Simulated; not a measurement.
Someone proposes this structure and relaxes it. Al(Me)Cl, ligands placed rigidly round Al1: bent 90.

```xyz
6

Al    -0.8561    -0.0006    -1.3377
C      0.5746    -0.0006     0.0930
H      0.2495     0.5180     1.0012
H      1.4846     0.5016    -0.2484
H      0.8518    -1.0180     0.3812
Cl    -2.3044    -0.0006     0.1106
```
Charge 0, spin multiplicity 2.

The numbers are results of B3LYP (VWN5)/def2-TZVP, unrestricted, not measurements.

After 15 energy evaluations the energy has fallen by 13.4 kcal/mol and the intended bonds are there, in a shape that is bent, 116°. The end point (Cs): minimum.

Final distances Al1–C2 1.976 Å, Al1–Cl6 2.137 Å; angles at Al1 116°.

At the end point <S²> = 0.75. Bonds are judged by distance (1.2 times the sum of covalent radii, 1.32 for bridging hydrogen, 1.5 where pieces are held stiffly; atoms across a flat four-ring of two O, N, S or halogen bridges, and doubly bridged s-block atoms, are not joined).
